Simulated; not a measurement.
The same ligand exchange along the group Mg, Zn, Cd.

Program: an electronic-structure code. Geometries: PBE0-D4/def2-TZVP. ΔE: electronic, gas phase. CCSD(T)/CBS adds triple-zeta CCSD(T) − MP2 to the extrapolated MP2 energy (def2 sets, frozen cores). This one scheme is used for every species. Functionals use def2-TZVPP. def2 core potentials past Kr. For Br, Cd, Mg outer-core shells are correlated without core-valence functions, which leaves a few kJ/mol of doubt a bond. Scalar relativity is left out up to krypton. One conformer a species, not always the lowest.

| reaction | B97M-V (eV) | HF/CBS(def2) (eV) | CCSD(T)/CBS(def2) (eV) |
| --- | --- | --- | --- |
| `[SH][Mg][Cl]` + HBr → `[Cl][Mg][Br]` + H₂S | -0.74 | -0.94 | -0.77 |
| `[SH][Zn][Cl]` + HBr → `[Cl][Zn][Br]` + H₂S | -0.48 | -0.74 | -0.54 |
| `[SH][Cd][Cl]` + HBr → `[Cl][Cd][Br]` + H₂S | -0.50 | -0.74 | -0.53 |

Largest T1 diagnostic: 0.014, for `[SH][Zn][Cl]`.

Wall times of runs on species here: PBE0-D4/def2-TZVP vibrational analysis (8 runs), 2.9 to 33 s each. They ran on 2 to 4 threads of AMD EPYC 7R13 or Arm Neoverse V2 (where recorded). Some shared hosts; development build.
